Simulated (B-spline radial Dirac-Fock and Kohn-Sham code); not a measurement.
**Ds³⁹⁺: eigenvalues, ΔSCF and the reference**

System: Ds³⁹⁺, [Xe] 4f14 5d3 (predicted ground configuration).

The density-functional columns are spherical, spin-unpolarised Dirac-Kohn-Sham results without Breit or QED terms: −ε is minus the orbital energy of the initial state and ΔSCF the difference of two total energies. The reference in the last column comes from relaxed Dirac-Fock hole states (ΔSCF) with Breit and QED corrections and a finite nucleus. All numbers are from a B-spline atomic structure program, in eV; a selection of levels is shown. For the 1s level of heavy atoms much of the gap between ΔSCF and the reference is the Breit and QED part, -1415.6 eV here; for other levels the error of the functional can be larger.

```csv
level,LDA −ε,LDA ΔSCF,Dirac-Fock
K,183404.6,184499.5,183050.6
L1,37996.3,38229.5,38184.1
L2,37049.9,37361.5,37110.2
L3,27275.0,27485.9,27453.5
M1,11085.5,11168.1,11242.4
M2,10620.9,10710.9,10739.7
M3,8261.2,8334.4,8391.6
M4,7526.8,7612.8,7628.9
M5,7113.0,7194.4,7221.3
N1,4028.8,4072.0,4129.4
N2,3802.5,3846.4,3887.4
N3,3122.3,3160.9,3206.6
N4,2767.7,2807.3,2833.3
N5,2654.1,2692.5,2719.6
N6,2191.6,2233.0,2234.5
N7,2157.7,2198.5,2201.6
O1,1885.0,1910.3,1919.0
O2,1780.8,1805.9,1802.2
O3,1554.8,1577.1,1577.9
"O4,5",1372.7,1394.2,1390.8
```

Values without a named source are computed, but for edge energies of neutral atoms, which are taken from tables.
